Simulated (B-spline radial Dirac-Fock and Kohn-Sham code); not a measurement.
**Internal conversion coefficients of Pa at 448 keV**

Z = 91 (protactinium), transition energy 448 keV. Method: a Dirac-Hartree-Slater potential of the neutral atom with a Latter tail (no hole, which puts coefficients of high multipoles low close above an edge), finite nucleus with surface currents. Computed with a radial atomic solver. Subshells that would emit electrons below 1 keV are left out.

```
subshell  electron energy (keV)        E3        E4        M1        M2        M3
       K                 335.40    0.0869     0.211     0.248     0.645      1.37
      L1                 426.89    0.0250    0.0960    0.0418     0.139     0.396
      L2                 427.69    0.0764     0.401   0.00522    0.0229    0.0896
      L3                 431.27    0.0163    0.0734  0.000212   0.00643    0.0810
      M1                 442.63   0.00662    0.0271   0.00995    0.0345     0.103
      M2                 443.00    0.0211     0.114   0.00140   0.00628    0.0252
      M3                 443.83   0.00471    0.0215  5.86e-05   0.00187    0.0244
      M4                 444.39  8.26e-05   0.00162  1.29e-06  3.06e-05  0.000446
      M5                 444.56  5.98e-05  0.000743  9.47e-07  3.31e-06  7.48e-05
   total                            0.249      1.00     0.311     0.871      2.14
```

Question: For a pure E3 transition, what fraction of decays emits a photon?

Answer: 1/(1 + α) = 0.801 with the total α = 0.249; the total includes the outer subshells that are not listed.
